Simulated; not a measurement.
A set of 12 reactions (bond dissociation), with CCSD(T)/CBS values in kJ/mol:

```tsv
reaction	ΔE
`[CH3][InH][CH2]O` → `[CH2][InH][CH3]`• + `[OH]`•	375.8
`N[SiH2]O[Si](N)(O)O` → `N[SiH2][O]`• + `N[Si](O)O`•	618.3
`[SiH3]NBS` → `[BH]S`• + `[NH][SiH3]`•	593.9
`O=C=N[SiH2]F` → F• + `O=C=N[SiH2]`•	668.2
`F[SiH](Cl)C[SiH3]` → `[CH2][SiH3]`• + `F[SiH]Cl`•	413.3
`[CH3][Al]([OH])[CH2]Cl` → `[CH2][Al]([CH3])[OH]`• + Cl•	345.6
`[SiH3]O[SiH2][SiH3]` → `[SiH3]`• + `[SiH2]O[SiH3]`•	334.4
`[SH][GeH]([SH])[SH]` → `[SH][Ge]([SH])[SH]`• + H•	351.7
`F[SiH](F)Br` → Br• + `F[SiH]F`•	447.4
`C[N](C)[Ga]([F])[Br]` → `[F][Ga][Br]`• + `C[N]C`•	351.5
`[F][GeH]([F])[Cl]` → Cl• + `[F][GeH][F]`•	432.2
`[CH3][SbH][CH3]` → H• + `[CH3][Sb][CH3]`•	301.7
```

Gas-phase electronic energies from the program, PBE0-D4/def2-TZVP geometries. CBS: MP2 limit from def2 TZ/QZ plus the TZ coupled-cluster correction, frozen cores. This one scheme is used for every species, atoms too. DFT in def2-TZVPP. B3LYP here is the variant with VWN-RPA as its local correlation; programs differ in this. Open shells (•) are unrestricted, without spin–orbit coupling. Spin–orbit coupling would lower the free atoms: a little for Cl, F; clearly for Br. Elements past krypton have def2 core potentials. Bonds to Br, Ga, Ge, In, Sb are less sure, by a few kJ/mol each and by 10 to 20 or more in all where they break to atoms, as the def2 sets lack core-valence functions. Scalar relativity is left out up to krypton. One conformer a species, not always the lowest. Close contacts that the SMILES don't draw, and that count in the energies: Cl···Al 2.60 Å in `[CH3][Al]([OH])[CH2]Cl`.

**Question.** Give the mean, mean absolute and largest difference (level minus CCSD(T)/CBS, kJ/mol) for: PBE0-D4, B3LYP-D4, ωB97X-V, r2SCAN, PBE0, HF/def2-TZVPP, MP2/def2-TZVPP, SCS-MP2/def2-TZVPP, CCSD/def2-TZVPP, CCSD(T)/def2-TZVPP, HF/def2-QZVPP, SCS-MP2/def2-QZVPP, MP2/CBS(def2), CCSD/CBS(def2). (Best estimate.)

**Answer.** Computed: 
| level | mean | mean absolute | largest |
| --- | --- | --- | --- |
| PBE0-D4 | -21.1 | 21.1 | -41.5 |
| B3LYP-D4 | -26.8 | 26.8 | -51.6 |
| ωB97X-V | -7.5 | 8.1 | -24.2 |
| r2SCAN | -30.4 | 30.4 | -56.9 |
| PBE0 | -27.3 | 27.3 | -52.7 |
| HF/def2-TZVPP | -129.1 | 129.1 | -181.2 |
| MP2/def2-TZVPP | 5.6 | 13.5 | 24.0 |
| SCS-MP2/def2-TZVPP | -2.0 | 6.5 | -15.6 |
| CCSD/def2-TZVPP | -21.4 | 21.4 | -32.1 |
| CCSD(T)/def2-TZVPP | -12.8 | 12.8 | -21.2 |
| HF/def2-QZVPP | -129.4 | 129.4 | -181.0 |
| SCS-MP2/def2-QZVPP | 5.9 | 7.8 | 15.6 |
| MP2/CBS(def2) | 18.4 | 21.5 | 34.7 |
| CCSD/CBS(def2) | -8.6 | 8.8 | -16.5 |

The largest T1 diagnostic in the set is 0.018, for `O=C=N[SiH2]`• (customary mark 0.045).

CCSD(T)/CBS is a level of theory with its own doubt, and the functionals carry their triple-zeta basis error, so these figures describe this set and don't rank the functionals.

Wall times of runs on species here (2 to 15 atoms): PBE0-D4/def2-TZVPP single point (30 runs), 0.41 to 10 s each on 2 to 4 threads, plus one NVIDIA H100 GPU for 2 of the runs; wB97X-V/def2-TZVPP single point (30 runs), 0.86 to 21 s each on 2 to 4 threads, plus one NVIDIA H100 GPU for 2 of the runs; PBE0-D4/def2-TZVP relaxation (30 runs), 1.4 s to 3.1 min each on 2 to 4 threads, plus one NVIDIA H100 GPU for 3 of the runs; PBE0-D4/def2-TZVP vibrational analysis (25 runs), 2.7 s to 3 min each on 2 to 4 threads, plus one NVIDIA H100 GPU for one of the runs. They ran on various AMD EPYC, Arm Neoverse and Intel Xeon processors (where recorded). Some hosts and some GPUs were shared, so the times are rough. The program was a development build.
